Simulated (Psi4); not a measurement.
Input for Psi4:
```
memory 2 GB

molecule mol {
0 2
  N    -0.009646    0.061766    1.393124
  C     0.010521    0.055636   -1.321519
  C     0.008431    1.160032    0.736522
  C    -0.019021   -1.107854    0.767670
  C    -0.009113   -1.142198   -0.616401
  C     0.019967    1.266558   -0.639064
  H     0.018514    0.049613   -2.403086
  H    -0.034283   -2.000367    1.377952
  H    -0.016590   -2.088167   -1.136254
  H     0.035170    2.213512   -1.153731
}

set basis 6-31g
set reference uks

energy('b3lyp')
print_variables()
```

### Question
What is the computed number of basis functions (B3LYP/6-31G (Psi4))?

### Answer
62

### Question
What is the computed dipole moment (B3LYP/6-31G)?

### Answer
2.98 D

These values belong to the state on which the SCF converged, which isn't shown to be the lowest.
